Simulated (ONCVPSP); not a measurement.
# How hard is this nickel (Ni) ONCV potential?

* Element: Ni
* Generator: ONCVPSP 4.0.1
* Type: optimised norm-conserving Vanderbilt (ONCV)
* Functional: PBEsol
* Relativity: scalar-relativistic
* Frozen core: [Ne]
* Valence charge: 18
* Reference configuration: 3s2 3p6 3d8 4s1.75 4p0.25
* Partial waves: 3s+4s: rc 1.00 bohr, ncon 3, nbas 8, qcut 13.6 1/bohr, 2 projectors; 3p+4p: rc 1.15 bohr, ncon 4, nbas 7, qcut 12.3 1/bohr, 2 projectors; 3d: rc 0.95 bohr, ncon 3, nbas 8, qcut 16.5 1/bohr, 1 projector
* Local potential: polynomial inside 0.70 bohr (lpopt 4, dvloc0 6 Ha)
* Core correction: polynomial model core, fcfact 0.25

Task: For each optimised wave give the share of its norm inside rc, the residual kinetic energy above qcut (Ha) and the cutoffs (Ha) for errors of 10, 1, 0.1 and 0.01 mHa per electron.

Result:

```
wave  norm inside rc  residual KE  10 mHa  1 mHa  0.1 mHa  0.01 mHa
  3s           0.837      2.4e-07    48.0   61.1     71.7      79.9
  4s           0.028      4.0e-08    32.2   49.7     63.1      73.9
  3p           0.880      7.0e-08    33.9   43.8     52.8      60.7
  4p           0.013      4.4e-09    18.3   29.3     39.3      48.1
  3d           0.571      1.0e-06    83.4  100.6    113.7     124.6
```

The occupied waves need 101 Ha and 114 Ha for 1 and 0.1 mHa. 1 of 4 tests not solved or not reliable.

Cost: the ONCVPSP run behind this needed 7.2 s on one thread (processor not recorded).
